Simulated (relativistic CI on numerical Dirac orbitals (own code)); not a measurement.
**One change at a time: Mt⁷⁷⁺**

Base calculation: Dirac-Coulomb-Breit CI, orbitals from a KLI potential per configuration, QED by a radiative potential, unscaled Slater integrals.

Configuration list (outside the closed core [Ar] 3d10): 4s2 4p2, 4s2 4p 4d, 4s 4p3, 4s2 4d2, 4s2 4p 4f, 4p4, 4s 4p2 4d, 4s2 4f2, 4s 4p2 4f, 4p2 4d2, 4s2 4d 4f, 4s 4p 4d2, 4p3 4d, 4p2 4f2, 4s 4p 4d 4f, 4p3 4f. Levels of other configurations are missing.

The lowest level and the first level of each name with at least 55 % of one term (blank where a level has no safe partner in the second run):

```
          Level  Base (eV)  Shift (eV)
   4s2 4p2 3P_0       0.00        0.00
   4s2 4p2 3P_1     804.83       +0.99
   4s2 4p2 1D_2     811.66       +0.32
4s2 4p 4d 3F°_2    1087.44       +2.04
 4s2 4p 4f 3G_3    1552.26       +1.06
   4s2 4p2 3P_2    1623.32       +0.92
   4s2 4p2 1S_0    1638.58       -0.44
   4s 4p3 3D°_3    1819.38       +1.68
   4s 4p3 3P°_0    1827.38       +1.35
   4s 4p3 1D°_2    1844.12       -0.07
4s2 4p 4d 3P°_0    1925.85       -0.43
       4p4 3P_2    2043.89       +2.60
4s2 4p 4d 3F°_4    2051.97       +2.19
 4s 4p2 4d 5D_0    2080.14       +3.68
```

At this charge energies of transitions that change n are usually good to better than 1 %, and those within a shell (Δn = 0) to a few per cent.

Q: One thing was changed in a second run, which moved the levels as shown. Which?
A. configuration mixing switched off
B. valence Slater integrals scaled by 0.9
C. QED terms removed
D. Breit term removed
E. one mean potential for all configurations

A: B. Valence Slater integrals scaled by 0.9. Scaling acts on the splittings between terms and on the mixing, and leaves the fine structure of pure LS terms nearly alone; in jj coupling it moves the levels of one term differently.

LS names give the leading component of a level, which can be under half, so a name can repeat, a term be missing and a line seem to break the LS rules.

Two timed runs behind this needed 1.1 s of wall time each, on one thread (processor not recorded).
